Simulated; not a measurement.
The same path of CH6BFO (10 atoms, charge 0, multiplicity 1) was run twice with different band settings. Lost on the way: B1–F2, O8–H10. Made: F2–H10.

Method: RKS PBE0-D4/6-31G*.

Relaxed end points:

```xyz
10
Properties=species:S:1:pos:R:3
B 0.075 -0.007 0.145
F 0.139 -0.663 1.357
C 1.395 -0.013 -0.734
H 1.531 -1.008 -1.177
H 1.351 0.700 -1.566
H 2.307 0.191 -0.153
H -1.007 -0.056 -0.392
O 0.010 1.678 0.735
H 0.881 1.842 1.129
H -0.608 1.632 1.483
```

```xyz
10
Properties=species:S:1:pos:R:3
B 0.157 0.620 -0.290
F -0.652 -0.391 2.343
C 1.493 0.113 -0.925
H 1.581 -0.969 -0.759
H 1.476 0.244 -2.014
H 2.403 0.587 -0.537
H -0.920 0.240 -0.648
O 0.119 1.552 0.718
H 1.008 1.835 0.978
H -0.588 0.467 1.962
```

Common settings: movable images 5; climbing image yes; spring 5.0 eV/Å²; optimiser quadratic models (default); start path through a guess of the saddle point; iteration limit 60; end points relaxed.

| run | force threshold |
| --- | --- |
| 1 | 0.05 eV/Å |
| 2 | 0.2 eV/Å |

Q: What does each run give, and how far can it be trusted?

A: Run 1: converged after 12 iterations, highest image 0.806 eV above the first end. A vibrational analysis at the climbing image gives one clearly imaginary mode, 764i cm⁻¹: a first-order saddle point.
Run 2: converged after 10 iterations, highest image 0.811 eV above the first end. The threshold of 0.2 eV/Å is loose, so the images may lie well off the minimum-energy path. The order of the point at the top wasn't checked.
The orbitals stay closed-shell, which can raise the energy where a bond breaks towards radicals; this wasn't checked here.

Wall time of the runs: PBE0-D4/6-31G* relaxation (2 runs, 10 atoms), 45 to 46 s each; PBE0-D4/6-31G* vibrational analysis, 1.9 min; PBE0-D4/6-31G* path search (2 runs, 10 atoms), 2.3 to 2.7 min each. They ran on one thread of Arm Neoverse V1. Launch command: `dft run input.yaml --threads 1 --pin off --max-ram 2048MiB --backend cpu --events-out ev --progress --plain --runs-dir out`. Each time covers all that its run computed. The hosts were shared with other jobs. The program was a development build.
